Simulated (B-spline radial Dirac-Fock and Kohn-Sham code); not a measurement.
ΔSCF core binding energies without Breit or QED terms, calculated with a radial finite-basis atomic code.

A sound run for neutral fermium in the configuration [Rn] 5f12 7s2: The ground state converged in 11 iterations, with total energy -34863.66183 Ha, virial ratio 1.77761 and highest orbital energy -5.55 eV. ΔSCF binding energies: K (1s) 142914.7 eV, L3 (2p3/2) 20947.7 eV, M5 (3d5/2) 4506.1 eV.

A second run, with one unsound setting: The ground state converged in 11 iterations, with total energy -34863.11282 Ha, virial ratio 1.77768 and highest orbital energy -5.56 eV. ΔSCF binding energies: K (1s) 142913.6 eV, L3 (2p3/2) 20947.7 eV, M5 (3d5/2) 4505.9 eV.

```
iter   energy (Ha)        error
   1   -34859.87712779  5.03e+00
   2   -34861.98115619  3.28e-01
   3   -34863.05582792  9.96e-02
   4   -34863.10977536  4.65e-02
   5   -34863.11147939  1.28e-02
   6   -34863.11205679  5.77e-03
   7   -34863.11276292  1.66e-03
   8   -34863.11282127  1.48e-04
   9   -34863.11282224  2.87e-05
  11   -34863.11282229  4.02e-07
```

Task: Which fault fits the second run best?
A. too few iterations
B. functional not served
C. too few quadrature points
D. overfilled shell

Result: C. The input had points = 2: points is too small to integrate the splines.
